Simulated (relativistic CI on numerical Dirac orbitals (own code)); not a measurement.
## Rn: what numerical and physical settings do to a radial Dirac CI calculation

Reference input:

```
atom Rn  Z=86  charge=0  electrons=86
nucleus A=222  rms_radius_fm=5.6915
hamiltonian dirac-coulomb  breit=on  qed=on  c_scale=1
orbitals kli  potential=per-configuration
slater_scale 1
correlation none
mixing on
grid step=0.0125 r_max=259.4
scf mixing=0.4 start=green max_iterations=150 tolerance=2e-08 node_fill=0.05
configurations
  [Xe] 4f14 5d10 6s2 6p6
end
```

Computed lowest total energy -23552.05707 Ha, 12 SCF steps. Runs with settings changed; * marks those that are bad on purpose:

```csv
Changed,Outcome,Lowest level,ΔE (Ha),First excitation (cm⁻¹),SCF steps,Message
"iteration limit 30, Slater scale 0.6",converged,6p⁶ ¹S0,0,,12,
end of the grid at 778.2 bohr,converged,6p⁶ ¹S0,7.28e-12,,12,
"end of the grid at 389.1 bohr, node fill of the KLI weights 0.5",converged,6p⁶ ¹S0,0.0691,,12,
end of the grid at 129.7 bohr,converged,6p⁶ ¹S0,-1.09e-11,,12,
grid step 0.6 *,refused,,,,0,"the grid has 33 points, outside 40 to 4096"
Slater scale 2 *,converged,6p⁶ ¹S0,0,,12,
```

With so few configurations and no correlation, terms lie too far apart (by 10 to 50 % near neutrality), their order can be wrong, and levels of other configurations are missing.
